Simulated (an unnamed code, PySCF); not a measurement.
PySCF was given this input:
```python
from pyscf import gto, scf, cc

mol = gto.M(
    atom='''
C     1.81682195   -0.10454548    0.18698269
Si    0.09157273   -0.00740598    0.00564795
C    -1.75334357    0.10492097   -0.17445794
H     2.28077069   -0.81557719    0.85973539
H     2.48707962    0.52866294   -0.38161051
H    -2.06899649    1.14429443   -0.33153157
H    -2.10498145   -0.49009214   -1.02813856
H    -2.25676100   -0.26585735    0.72732560
''',
    basis='sto-3g',
    charge=1,
    verbose=4,
)

mf = scf.RHF(mol)
mf.kernel()

mycc = cc.CCSD(mf, frozen=7)
mycc.kernel()
et = mycc.ccsd_t()
print('E(CCSD(T)) = %.10f' % (mycc.e_tot + et))
```

Q: Give the equivalent unnamed-code input.

A: This is not unique; one that fits is 
Unnamed-code input:
```yaml
crystal:
  periodic: [false, false, false]
  atoms:
    - {symbol: C, position_ang: [1.81682195, -0.10454548, 0.18698269]}
    - {symbol: Si, position_ang: [0.09157273, -0.00740598, 0.00564795]}
    - {symbol: C, position_ang: [-1.75334357, 0.10492097, -0.17445794]}
    - {symbol: H, position_ang: [2.28077069, -0.81557719, 0.85973539]}
    - {symbol: H, position_ang: [2.48707962, 0.52866294, -0.38161051]}
    - {symbol: H, position_ang: [-2.06899649, 1.14429443, -0.33153157]}
    - {symbol: H, position_ang: [-2.10498145, -0.49009214, -1.02813856]}
    - {symbol: H, position_ang: [-2.25676100, -0.26585735, 0.72732560]}
basis:
  gaussian:
    orbitals: STO-3G
total_charge: 1
magnetization: {spin_polarized: false}
correlation: {method: ccsd_t, electrons: outside_noble_gas}
accuracy: high
```

Both were run: PySCF gave -363.227730 Eh and the unnamed code -363.227729 Eh, 0.000 mEh apart.
